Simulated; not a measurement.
C4H10F4O2Ti⁺, that is TiF4(dme) with one electron fewer. Charge 1, multiplicity 2. Geometry PBE0-D4/def2-SVP, that of the neutral singlet; atoms count from 1.

```tsv
atom	x (Å)	y (Å)	z (Å)
Ti1	-0.834	-1.591	0.299
F2	-1.807	-0.362	1.155
F3	0.585	-1.970	-0.717
O4	0.776	-0.164	1.147
C5	2.086	-0.684	1.263
C6	0.669	1.116	0.551
C7	0.422	0.970	-0.937
O8	-0.751	0.206	-1.154
C9	-1.947	0.945	-1.316
H10	2.688	-0.029	1.914
H11	2.570	-0.798	0.280
H12	1.992	-1.673	1.726
H13	-0.180	1.616	1.040
H14	1.582	1.705	0.745
H15	0.331	1.956	-1.422
H16	1.245	0.419	-1.417
H17	-1.869	1.585	-2.211
H18	-2.176	1.553	-0.428
H19	-2.751	0.213	-1.459
F20	-2.103	-2.302	-0.656
F21	-0.527	-2.709	1.596
```

Question: Estimate the Mulliken populations from the PBE0/def2-TZVP orbitals of the program.

Answer: 
```csv
atom,charge (e),spin (α − β),d electrons
Ti1,1.36,-0.01,1.96
F2,-0.42,0.03,–
F3,-0.42,0.03,–
O4,-0.09,0.32,–
C5,-0.23,0.00,–
C6,-0.11,0.06,–
C7,-0.11,0.06,–
O8,-0.09,0.32,–
C9,-0.23,0.00,–
H10,0.20,0.02,–
H11,0.20,0.04,–
H12,0.21,0.00,–
H13,0.23,0.02,–
H14,0.21,0.01,–
H15,0.21,0.01,–
H16,0.23,0.02,–
H17,0.20,0.02,–
H18,0.20,0.04,–
H19,0.21,0.00,–
F20,-0.37,0.00,–
F21,-0.37,0.00,–
```
Mulliken values depend strongly on the basis.

Question: Where does the spin sit?

Answer: Summed by element: Ti -0.01, F 0.06, O 0.63, C 0.13, H 0.19, of 1 unpaired in all. Largest on single atoms: O8 0.32, O4 0.32, C6 0.06.

Question: And the Mayer bond orders between heavy atoms (over 0.3)?

Answer: Ti1–F2 0.89 (1.79 Å); Ti1–F3 0.89 (1.79 Å); Ti1–F20 1.05 (1.74 Å); Ti1–F21 1.05 (1.74 Å); O4–C5 0.87 (1.41 Å); O4–C6 0.96 (1.42 Å); C6–C7 0.94 (1.52 Å); C7–O8 0.96 (1.42 Å); O8–C9 0.87 (1.41 Å).
